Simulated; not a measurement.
Reactions of C₅H₁₂S, SMILES `CCSC(C)C`.

Calculated with an electronic-structure code (gas phase, PBE0-D4/def2-TZVP geometries, no zero-point term in ΔE). CCSD(T)/CBS adds triple-zeta CCSD(T) − MP2 to the extrapolated MP2 energy (def2 sets, frozen cores). This one scheme is used for every species. def2 core potentials past Kr. For Te outer-core shells are correlated without core-valence functions, which leaves a few kJ/mol of doubt a bond. Each species was taken in one conformer, which may not be the lowest.

Problem. Order these by ΔE at CCSD(T)/CBS, lowest first. (An estimate is asked.)
A. `CCSC(C)C` + `B[Si](F)(F)F` → `CB[Si](F)(F)F` + `CCSCC`
B. `CCSC(C)C` + `[NH2][AlH2]` → `CC(C)[NH][AlH2]` + `CCS`
C. `CCSC(C)C` + `BN=CO` → `B/N=C\OCC` + `CC(C)S`
D. `CCSC(C)C` + `BCB` → `BC(B)C` + `CCSCC`
E. `CCSC(C)C` + `OB(O)[TeH]` → `CC[Te]B(O)O` + `CC(C)S`

Solution. A (-50.8 kJ/mol), E (-19.7 kJ/mol), D (+12.5 kJ/mol), B (+26.1 kJ/mol), C (+40.0 kJ/mol).

Largest T1 diagnostic: 0.015, for `BN=CO`.

Wall-clock times of runs on species here: PBE0-D4/def2-TZVP vibrational analysis (11 runs), 46 s to 4.3 min each. They ran on 2 to 4 threads of various Arm Neoverse and Intel Xeon processors (where recorded). Some shared hosts; development build.
